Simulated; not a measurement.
C2H5ClO2Si can be A, `O/C=C(\O)[SiH2]Cl`, or B, `O=CC(Cl)O[SiH3]`.

Gas-phase electronic energies from the program, PBE0-D4/def2-TZVP geometries. CCSD(T)/CBS adds triple-zeta CCSD(T) − MP2 to the extrapolated MP2 energy (def2 sets, frozen cores). DFT in def2-TZVPP. B3LYP here is the variant with VWN-RPA as its local correlation; programs differ in this. Each species was taken in one conformer, which may not be the lowest.

Which isomer does CCSD(T)/CBS put lower? Give the gap. (An estimate is asked.)

The calculation gave: A, by 14.3 kcal/mol.

Give E(B) − E(A) in kcal/mol with HF/def2-TZVPP, B3LYP, PBE-D4, ωB97M-V, B2PLYP, B3LYP-D4, PBE0-D4. (Estimate.)

Computed: HF/def2-TZVPP 8.0, B3LYP 12.9, PBE-D4 16.3, ωB97M-V 14.2, B2PLYP 12.3, B3LYP-D4 12.9, PBE0-D4 16.7. None reverses the order clearly.

Largest T1 diagnostic: 0.013.

In def2-TZVPP, CCSD(T) changes the Hartree–Fock value by +4.1 kcal/mol (the triples alone add +0.3 kcal/mol) and MP2 changes it by +5.1 kcal/mol.

Wall-clock times of runs on species here (11 atoms): PBE-D4/def2-TZVPP single point (2 runs), 3.1 to 3.2 s each; CCSD(T)/def2-TZVPP single point (2 runs), 5.2 min each. They ran on 4 threads of Arm Neoverse V1. The hosts were shared, so the times are rough. The program was a development build.
